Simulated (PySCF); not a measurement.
Predicted microwave data (PBE0/pcSseg-1 in PySCF (dipole) on a GFN2-xTB geometry, gas phase) for one isomer of C8H11NO:

```
Rotational constants : A = 2435, B = 921.5, C = 678.3 MHz
Dipole components    : |μa| = 2.69 D, |μb| = 2.69 D, |μc| = 0.58 D
Inertial defect      : -10.97 u·Å²
κ                    : -0.72
```

Problem. Which structure is it? (One computed conformer of each.)
A. `[CH3:1][C:2](=[O:3])[NH:4][C:5]1=[CH:6][CH2:7][CH:8]=[CH:9][CH2:10]1` with C1–C2–N4–C5 180°, C2–N4–C5–C6 180°
B. `[CH3:1][CH:2]([CH3:3])[c:4]1[cH:5][cH:6][n+:7]([O-:8])[cH:9][cH:10]1` with C1–C2–C4–C5 -118°
C. `[CH:1]#[C:2][CH2:3][C:4](=[O:5])[NH:6][C@H:7]([CH3:8])[CH:9]=[CH2:10]` with C2–C3–C4–O5 -149°, C3–C4–N6–C7 180°, C4–N6–C7–C8 -117°, N6–C7–C9–C10 129°
D. `[CH3:1][C:2]1=[CH:3][CH2:4][CH:5]=[C:6]([C:7]([NH2:8])=[O:9])[CH2:10]1` with C5–C6–C7–N8 176°, C6–C7–N8–H -5° and -178°
E. `[NH2:1][C:2](=[O:3])[C:4]#[C:5][CH:6]1[CH2:7][CH2:8][CH2:9][CH2:10]1` with H–N1–C2–O3 0° and 179°, C5–C6–C7–C8 -157°, C6–C7–C8–C9 43°, C7–C8–C9–C10 -35°, C8–C9–C10–C6 14°
F. `[CH:1]#[C:2]/[C:3]([CH3:4])=[CH:5]/[C:6](=[O:7])[N:8]([CH3:9])[CH3:10]` with C3–C5–C6–O7 38°, C5–C6–N8–C9 7°

Solution. D. It is CC1=CCC=C(C(N)=O)C1, an asymmetric top, point group C1. The candidates at the same level (rigid rotor, commonest isotopes):

```json
{"SMILES": "C#CCC(=O)N[C@H](C)C=C", "A (MHz)": "1889", "B (MHz)": "817.7", "C (MHz)": "665.1", "μa (D)": "0.51", "μb (D)": "2.62", "μc (D)": "1.82", "Δ (u·Å²)": "-125.72", "point group": "C1", "rotor": "asymmetric top"}
{"SMILES": "C#C/C(C)=C/C(=O)N(C)C", "A (MHz)": "2714", "B (MHz)": "725.0", "C (MHz)": "605.1", "μa (D)": "0.63", "μb (D)": "3.21", "μc (D)": "1.17", "Δ (u·Å²)": "-48.20", "point group": "C1", "rotor": "asymmetric top"}
{"SMILES": "NC(=O)C#CC1CCCC1", "A (MHz)": "3777", "B (MHz)": "531.0", "C (MHz)": "486.6", "μa (D)": "2.51", "μb (D)": "3.68", "μc (D)": "0.25", "Δ (u·Å²)": "-46.90", "point group": "C1", "rotor": "near-prolate asymmetric top"}
{"SMILES": "CC(=O)NC1=CCC=CC1", "A (MHz)": "3431", "B (MHz)": "771.8", "C (MHz)": "637.4", "μa (D)": "0.06", "μb (D)": "3.29", "μc (D)": "0.00", "Δ (u·Å²)": "-9.33", "point group": "Cs", "rotor": "near-prolate asymmetric top"}
{"SMILES": "CC(C)c1cc[n+]([O-])cc1", "A (MHz)": "3430", "B (MHz)": "760.8", "C (MHz)": "718.3", "μa (D)": "4.65", "μb (D)": "0.48", "μc (D)": "0.00", "Δ (u·Å²)": "-108.08", "point group": "Cs", "rotor": "near-prolate asymmetric top"}
{"SMILES": "CC1=CCC=C(C(N)=O)C1", "A (MHz)": "2435", "B (MHz)": "921.5", "C (MHz)": "678.3", "μa (D)": "2.69", "μb (D)": "2.69", "μc (D)": "0.58", "Δ (u·Å²)": "-10.97", "point group": "C1", "rotor": "asymmetric top"}
```

`CC(C)c1cc[n+]([O-])cc1` has A 41 % too high; `NC(=O)C#CC1CCCC1` has A 55 % too high; `C#CCC(=O)N[C@H](C)C=C` has A 22 % too low; `C#C/C(C)=C/C(=O)N(C)C` has B 21 % too low; `CC(=O)NC1=CCC=CC1` has A 41 % too high. No structure here is proved a minimum.

Cost: 6 timed runs behind this (PBE0/pcSseg-1 NMR shielding; inputs of 21 atoms) needed 44 to 92 s of wall time each (median 49 s), on one thread of Arm Neoverse V1 or Intel Xeon at 2.7 GHz (where recorded). Some hosts were shared with other jobs, which can slow a run.
